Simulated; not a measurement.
Geometry optimisation, DFT PBE, scalar-relativistic, plane waves, PAW.

The input (input.yaml):

```yaml
crystal:
  lattice:
    - [7.67918, 0.0, 0.0]
    - [0.0, 7.67918, 0.0]
    - [0.0, 0.0, 19.219735]
  atoms:
    - { symbol: H, position: [0.409392, 0.0, 0.0520299] }
    - { symbol: H, position: [0.090608, 0.0, 0.0520299] }
    - { symbol: H, position: [0.909392, 0.0, 0.0520299] }
    - { symbol: H, position: [0.590608, 0.0, 0.0520299] }
    - { symbol: H, position: [0.409392, 0.5, 0.0520299] }
    - { symbol: H, position: [0.090608, 0.5, 0.0520299] }
    - { symbol: H, position: [0.909392, 0.5, 0.0520299] }
    - { symbol: H, position: [0.590608, 0.5, 0.0520299] }
    - { symbol: Si, position: [0.25, 0.0, 0.0970617] }
    - { symbol: Si, position: [0.75, 0.0, 0.0970617] }
    - { symbol: Si, position: [0.25, 0.5, 0.0970617] }
    - { symbol: Si, position: [0.75, 0.5, 0.0970617] }
    - { symbol: Si, position: [0.25, 0.25, 0.1676922] }
    - { symbol: Si, position: [0.75, 0.25, 0.1676922] }
    - { symbol: Si, position: [0.25, 0.75, 0.1676922] }
    - { symbol: Si, position: [0.75, 0.75, 0.1676922] }
    - { symbol: Si, position: [0.0, 0.25, 0.2383227] }
    - { symbol: Si, position: [0.5, 0.25, 0.2383227] }
    - { symbol: Si, position: [0.0, 0.75, 0.2383227] }
    - { symbol: Si, position: [0.5, 0.75, 0.2383227] }
    - { symbol: Si, position: [0.0, 0.0, 0.3089533] }
    - { symbol: Si, position: [0.5, 0.0, 0.3089533] }
    - { symbol: Si, position: [0.0, 0.5, 0.3089533] }
    - { symbol: Si, position: [0.5, 0.5, 0.3089533] }
    - { symbol: Si, position: [0.25, 0.0969069, 0.3743808] }
    - { symbol: Si, position: [0.75, 0.0969069, 0.3743808] }
    - { symbol: Si, position: [0.25, 0.4030931, 0.3743808] }
    - { symbol: Si, position: [0.75, 0.4030931, 0.3743808] }
    - { symbol: Cl, position: [0.75, -0.0012422, 0.4797015] }
    - { symbol: Cl, position: [0.25, 0.5012422, 0.4797015] }
    - { symbol: Cl, position: [0.75, 0.5012422, 0.4797015] }
basis:
  ecutwfc: 420.0
kpoints:
  mp_grid: { grid: [1, 1, 1] }
hamiltonian:
  xc: pbe
  pseudopotentials: { kind: paw, paw: { folder: soft_1 } }
scf:
  occupations: { method: fermi_dirac, width: 0.02 }
  lower_state_search: "off"
relax:
  f_tol: 0.08
  max_steps: 25
  adjacent_minimum: "off"
  constraints: [{ sites: [0, 1, 2, 3, 4, 5, 6, 7, 8, 9, 10, 11] }]
```

Run as:

```bash
$ dft run input.yaml --threads 1 --pin off --max-ram 3072MiB --backend cpu --events-out ev --progress --plain --runs-dir out
```

Problem. Where does it end, and by what steps?

Solution. The forces met the threshold. The threshold is loose, so the end isn't yet a minimum. The force dipped under the threshold on the way, but the program's further checks kept it going. Limits of this set-up: coarse k mesh, thin slab, slab without dipole correction, odd electron count without spin. After 9 steps the energy has fallen by 0.805 eV; Si25 moved furthest, 0.88 Å.

| step | energy less start (eV) | largest force component (eV/Å) | accepted |
| --- | --- | --- | --- |
| 0 | 0.0000 | 1.759 | yes |
| 1 | -0.6863 | 0.408 | yes |
| 2 | -0.7395 | 0.210 | yes |
| 3 | -0.7599 | 0.182 | yes |
| 4 | -0.7775 | 0.137 | yes |
| 5 | -0.7950 | 0.124 | yes |
| 6 | -0.7943 | 0.266 | no |
| 7 | -0.8024 | 0.067 | yes |
| 8 | -0.8046 | 0.082 | yes |
| 9 | -0.8048 | 0.061 | yes |

```xyz
31
Lattice="7.6792 0.0000 0.0000 0.0000 7.6792 0.0000 0.0000 0.0000 19.2197" Properties=species:S:1:pos:R:3
H 3.144 0.000 1.000
H 0.696 0.000 1.000
H 6.983 0.000 1.000
H 4.535 0.000 1.000
H 3.144 3.840 1.000
H 0.696 3.840 1.000
H 6.983 3.840 1.000
H 4.535 3.840 1.000
Si 1.920 0.000 1.865
Si 5.759 0.000 1.865
Si 1.920 3.840 1.865
Si 5.759 3.840 1.865
Si 1.920 1.916 3.165
Si 5.759 1.921 3.132
Si 1.920 5.770 3.247
Si 5.759 5.752 3.214
Si -0.010 1.931 4.405
Si 3.850 1.931 4.405
Si -0.020 5.756 4.584
Si 3.860 5.756 4.584
Si -0.088 0.043 5.837
Si 3.927 0.043 5.837
Si -0.029 3.788 5.833
Si 3.869 3.788 5.833
Si 1.920 0.882 6.322
Si 5.759 0.769 7.086
Si 1.920 3.151 6.901
Si 5.759 3.197 7.037
Cl 5.759 0.088 9.046
Cl 1.920 3.342 8.980
Cl 5.759 3.962 8.967
```

Whether the end is a true minimum wasn't checked by a vibrational analysis.

Time of the run: 2.2 min on 1 thread of Arm Neoverse V2 (shared host), peak memory 0.76 GiB.
